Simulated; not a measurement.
All-electron atom: Lv I in [Rn] 5f14 6d10 7s2 7p3 6f1 (a chosen configuration; the ground configuration is not known).

All-electron calculation, scalar-relativistic Kohn-Sham, LDA (Slater exchange, Perdew-Wang correlation), spin-unpolarised, spherical densities, finite nucleus; Fermi nuclear charge, rms radius 6.12 fm (estimated from 0.836 A^(1/3) + 0.57 fm). Program: a radial shooting solver on a logarithmic mesh with Libxc functionals.

Energy parts (hartree):
part                        energy
total                  -51620.2903
kinetic                 70641.9746
electron-nucleus      -139635.2882
Hartree                 18079.5267
exchange-correlation     -706.5034

Orbitals (lengths in bohr, moments of r in powers of bohr; <r^-3> diverges for s and p1/2):
orbital  occ.  eigenvalue (hartree)      <r^2>    <r^-3>    <1/r>
1s          2             -7785.280  0.0001235         -    206.1
2s          2             -1614.648   0.001786         -    48.62
2p          6             -1180.248   0.001944    138200    32.96
3s          2             -437.0284    0.01173         -    17.11
3p          6             -321.7599    0.01457     36960    12.92
3d         10             -256.9538    0.01255      3062    11.53
4s          2             -127.5493    0.05231         -    7.453
4p          6             -90.31465    0.06807     10900    5.900
4d         10             -65.71986    0.07359     855.6    5.253
4f         14             -43.57129    0.06586     200.9    4.881
5s          2             -34.73205     0.1986         -    3.551
5p          6             -22.17863     0.2724      3218    2.847
5d         10             -13.08227     0.3461     225.8    2.436
6s          2              -7.26519     0.7863         -    1.651
5f         14              -4.85770     0.4732     40.68    2.021
6p          6              -3.70735      1.229     713.8    1.266
6d         10              -1.20306      2.233     33.83   0.9250
7s          2              -1.01729      4.188         -   0.6663
7p          3              -0.38714      8.999     77.41   0.4432
7d          0              -0.06615      42.42     1.206   0.2128
6f          1              -0.01589      316.5  0.001284  0.06625
7f          0              -0.00061       1022  0.001584  0.04556

The highest occupied level is 6f at -0.432 eV. The configuration is held as typed, so some empty levels lie below it. The electron density at the nucleus is 5.886e+07 e/bohr^3 (large components only). Summed over all electrons, <r^2> = 397.7 bohr^2, which gives a Langevin (diamagnetic) susceptibility term of -315 x 10^-6 cm^3/mol. The density falls to 0.001 e/bohr^3 at r = 4.52 bohr.

Timing: the calculation behind this took 0.45 s on one thread (processor not recorded).
